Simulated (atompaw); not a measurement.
# What one change does to a pseudopotential (Cf (Z = 98), PAW (atompaw))

| Property | Result |
| --- | --- |
| Element | californium |
| Generator | atompaw 4.2.0.5 |
| Type | PAW |
| Functional | PBE |
| Relativity | scalar-relativistic |
| Frozen core | [Xe] 4f14 5d10 |
| Valence charge | 20 |
| Reference configuration | 5f10 6s2 6p6 6d0.5 7s1.5 7p0 |
| Partial waves | 6s (bound); 7s (bound); 6p (bound); 7p (bound, empty); 6d (bound); 6d channel at 2.65 Ry; 5f (bound); 5f channel at 0.3 Ry |
| Local potential | ultrasoft scheme with l = 4 at 0.5 Ry, radius 2.70 bohr |
| Core correction | smooth core density matched at 2.95 bohr |
| Augmentation charge | besselshape compensation charge, radius 2.30 bohr; PAW radius 3.00 bohr; waves and projectors: bloechl |

All-electron outer shells of the reference configuration (PBE, scalar-relativistic, ld1.x):

| shell | level (eV) | outermost node (bohr) | outermost maximum (bohr) |
| --- | --- | --- | --- |
| 5p | -262.13 | 0.37 | 0.63 |
| 5d | -126.36 | 0.39 | 0.71 |
| 6s | -56.19 | 0.69 | 1.18 |
| 6p | -24.06 | 0.79 | 1.44 |
| 7s | -3.99 | 1.56 | 3.29 |
| 5f | -3.98 | 0.38 | 0.87 |
| 7p | -0.94 | 2.06 | 5.16 |
| 6d | -0.78 | 0.95 | 2.44 |

Change: reference 5f10 6s2 6p6 6d0 7s0 7p0.

Cutoffs: the cutoffs (Ry, on a coarse ladder) from which the occupation-weighted sum of valence levels, in a spherical-Bessel basis at the reference potential, stays within 10 and 1 mRy of its value at 400 Ry; they do not see the model core or the augmentation charge, which bear on the density cutoff.

Problem. What does the change do?

Solution. The potential gets neither clearly harder nor softer (30 Ry and 40 Ry → 30 Ry and 40 Ry); the range in which the s phases agree narrows (upper end 3.1 → 2.0); the range in which the f phases agree widens (upper end 1.6 → 3.8); neither file shows a bound ghost.

```csv
quantity,base,changed
"cutoff, loose",30 Ry,30 Ry
"cutoff, tight",40 Ry,40 Ry
bound ghosts,none,none
s: phases at 3.01 bohr within 0.05 rad from the reference energy up to (Ry; the scan ends near 5),3.1,2.0
p: phases at 3.01 bohr within 0.05 rad from the reference energy up to (Ry; the scan ends near 5),to the end of the scan,4.2
d: phases at 3.01 bohr within 0.05 rad from the reference energy up to (Ry; the scan ends near 5),to the end of the scan,to the end of the scan
f: phases at 3.01 bohr within 0.05 rad from the reference energy up to (Ry; the scan ends near 5),1.6,3.8
lowest overlap eigenvalue by channel,"s 0.46, p 0.60, d 0.80, f 0.93","s 0.46, p 0.62, d 0.79, f 0.93"
```

 The cutoffs see the waves, projectors and local potential, not the compensation charge or the core.

Timing: of two timed runs behind this, the shorter took 22 s of wall time and the longer 95 s, on one thread (processor not recorded).
